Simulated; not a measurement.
Consider the ligand exchange at the Si–N bond: `OC(F)=C=N[SiH3]` + `N[SiH2]O[SiH3]` → `[SiH3]N[SiH2]O[SiH3]` + `N=C=C(O)F`.

Calculated with an electronic-structure code (gas phase, PBE0-D4/def2-TZVP geometries, no zero-point term in ΔE). CCSD(T)/CBS is the MP2 limit (def2-TZVPP, def2-QZVPP) plus CCSD(T) − MP2 in def2-TZVPP, frozen cores. DFT in def2-TZVPP. One conformer a species, not always the lowest.

`OC(F)=C=N[SiH3]`:

```xyz
10

O     0.686   -0.449    2.546
C     1.087    0.153    1.412
F     1.946    1.178    1.574
C     0.619   -0.132    0.220
N     0.229   -0.450   -0.887
Si   -1.205    0.092   -1.742
H     1.379   -1.042    2.864
H    -2.000    1.071   -0.956
H    -2.007   -1.121   -2.024
H    -0.734    0.701   -3.007
```

`N[SiH2]O[SiH3]`:

Z-matrix (Å, degrees):
```
Si
O 1 1.640
N 1 1.701 2 114.3
H 1 1.483 2 107.7 3 119.4
H 1 1.484 2 107.7 3 -119.4
Si 2 1.630 1 148.8 3 178.7
H 3 1.007 1 121.3 2 -75.2
H 3 1.007 1 121.3 2 75.3
H 6 1.484 2 108.5 1 -179.2
H 6 1.487 2 110.5 1 61.0
H 6 1.487 2 110.5 1 -59.4
```

`[SiH3]N[SiH2]O[SiH3]`:

Z-matrix (Å, degrees):
```
Si
N 1 1.729
H 1 1.488 2 111.6
H 1 1.485 2 106.6 3 -119.4
H 1 1.488 2 112.1 3 120.8
Si 2 1.716 1 127.2 3 118.9
H 2 1.010 1 116.5 3 -53.4
O 6 1.637 2 113.5 1 -84.5
H 6 1.483 2 107.8 1 35.3
H 6 1.481 2 108.7 1 157.3
Si 8 1.635 6 142.9 2 46.3
H 11 1.486 8 110.2 6 81.4
H 11 1.488 8 110.4 6 -38.8
H 11 1.483 8 108.5 6 -158.8
```

`N=C=C(O)F`:

Cartesian coordinates in Å:
```
N -1.201 1.355 -0.668
C -0.543 0.413 -0.242
C 0.244 -0.579 0.084
O 1.378 -0.444 0.790
F -0.118 -1.847 -0.173
H -1.900 1.707 -0.009
H 2.140 -0.604 0.218
```

```json
{"level": "PBE-D4", "ΔE (kJ/mol)": "-5.8", "difference from CCSD(T)/CBS": "1.6"}
{"level": "r2SCAN-D4", "ΔE (kJ/mol)": "-5.0", "difference from CCSD(T)/CBS": "2.4"}
{"level": "PBE0-D4", "ΔE (kJ/mol)": "-6.6", "difference from CCSD(T)/CBS": "0.8"}
{"level": "ωB97X-V", "ΔE (kJ/mol)": "-6.4", "difference from CCSD(T)/CBS": "1.0"}
{"level": "B2PLYP", "ΔE (kJ/mol)": "0.2", "difference from CCSD(T)/CBS": "7.6"}
{"level": "r2SCAN", "ΔE (kJ/mol)": "-3.6", "difference from CCSD(T)/CBS": "3.8"}
{"level": "HF/def2-TZVPP", "ΔE (kJ/mol)": "1.8", "difference from CCSD(T)/CBS": "9.2"}
{"level": "MP2/def2-TZVPP", "ΔE (kJ/mol)": "-3.2", "difference from CCSD(T)/CBS": "4.2"}
{"level": "SCS-MP2/def2-TZVPP", "ΔE (kJ/mol)": "-3.4", "difference from CCSD(T)/CBS": "4.0"}
{"level": "CCSD/def2-TZVPP", "ΔE (kJ/mol)": "-7.4", "difference from CCSD(T)/CBS": "0.0"}
{"level": "HF/def2-QZVPP", "ΔE (kJ/mol)": "1.8", "difference from CCSD(T)/CBS": "9.2"}
{"level": "MP2/def2-QZVPP", "ΔE (kJ/mol)": "-2.8", "difference from CCSD(T)/CBS": "4.6"}
{"level": "SCS-MP2/def2-QZVPP", "ΔE (kJ/mol)": "-2.9", "difference from CCSD(T)/CBS": "4.5"}
{"level": "HF/CBS(def2)", "ΔE (kJ/mol)": "1.9", "difference from CCSD(T)/CBS": "9.3"}
{"level": "MP2/CBS(def2)", "ΔE (kJ/mol)": "-2.5", "difference from CCSD(T)/CBS": "4.9"}
{"level": "CCSD/CBS(def2)", "ΔE (kJ/mol)": "-6.7", "difference from CCSD(T)/CBS": "0.7"}
{"level": "CCSD(T)/CBS", "ΔE (kJ/mol)": "-7.4", "difference from CCSD(T)/CBS": "0"}
```

Largest T1 diagnostic among the species: 0.014.

In def2-TZVPP, CCSD(T) changes the Hartree–Fock value by −9.9 kJ/mol (the triples alone add −0.7 kJ/mol) and MP2 changes it by −4.9 kJ/mol. The D4 term adds −8.0 kJ/mol with B3LYP and −4.6 kJ/mol with PBE0; it sums over pairs of atoms, weighted by their polarisabilities, and B3LYP, whose exchange is more repulsive, gets the larger term.

B3LYP here is the variant with VWN-RPA as its local correlation; programs differ in this.

CCSD(T)/CBS has its own doubt, a few kJ/mol and more with outer-core shells, so smaller differences from it don't rank the levels.

Wall times of runs on species here (7 to 14 atoms): PBE-D4/def2-TZVPP single point (4 runs), 1.7 to 6 s each on 2 to 4 threads, plus one NVIDIA H100 GPU for one of the runs; PBE0-D4/def2-TZVPP single point (4 runs), 2 to 5.5 s each on 2 to 4 threads, plus one NVIDIA H100 GPU for one of the runs; wB97X-V/def2-TZVPP single point (4 runs), 4.7 to 12 s each on 2 to 4 threads, plus one NVIDIA H100 GPU for one of the runs; MP2/def2-QZVPP single point (4 runs), 8 to 18 s each on 2 to 4 threads, plus one NVIDIA H100 GPU for one of the runs; CCSD(T)/def2-TZVPP single point (4 runs), 13 s to 3 min each on 2 to 4 threads, plus one NVIDIA H100 GPU for one of the runs; PBE0-D4/def2-TZVP vibrational analysis (2 runs), 83 to 87 s each on 2 to 4 threads. They ran on various AMD EPYC and Arm Neoverse processors (where recorded). Some hosts and some GPUs were shared, and the program was a development build.
